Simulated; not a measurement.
Reaction (ligand exchange at a Ge–C bond): `NC[CH2][GeH3]` + CH₃OH → `C[O][GeH3]` + `CCN`

Program: an electronic-structure code. Geometries: PBE0-D4/def2-TZVP. ΔE: electronic, gas phase. CCSD(T)/CBS adds triple-zeta CCSD(T) − MP2 to the extrapolated MP2 energy (def2 sets, frozen cores). This one scheme is used for every species. DFT in def2-TZVPP. B3LYP here is the variant with VWN-RPA as its local correlation; programs differ in this. For Ge outer-core shells are correlated without core-valence functions, which leaves a few kJ/mol of doubt a bond. Scalar relativity is left out up to krypton. Each species was taken in one conformer, which may not be the lowest.

Problem. Is it downhill or uphill in electronic energy at CCSD(T)/CBS, and by how much? (Best estimate.)

Solution. The calculation gave: Downhill: ΔE = -0.38 eV.

Problem. What do these levels give: ωB97X-V, r2SCAN, B3LYP, HF/def2-TZVPP, MP2/def2-TZVPP, MP2/def2-QZVPP? (Estimate.)

Solution. Computed: ωB97X-V -0.45, r2SCAN -0.46, B3LYP -0.49, HF/def2-TZVPP -0.58, MP2/def2-TZVPP -0.41, MP2/def2-QZVPP -0.39 eV.

Largest T1 diagnostic among the species: 0.011.

In def2-TZVPP, CCSD(T) changes the Hartree–Fock value by +0.17 eV (the triples alone add +0.01 eV) and MP2 changes it by +0.17 eV.

Wall times of runs on species here (6 to 13 atoms): PBE0-D4/def2-TZVPP single point (4 runs), 1.2 to 2.7 s each on 2 to 4 threads; CCSD(T)/def2-QZVPP single point, 87 s on 2 threads. The processor was Arm Neoverse V2 (where recorded). Some hosts were shared, and the program was a development build.
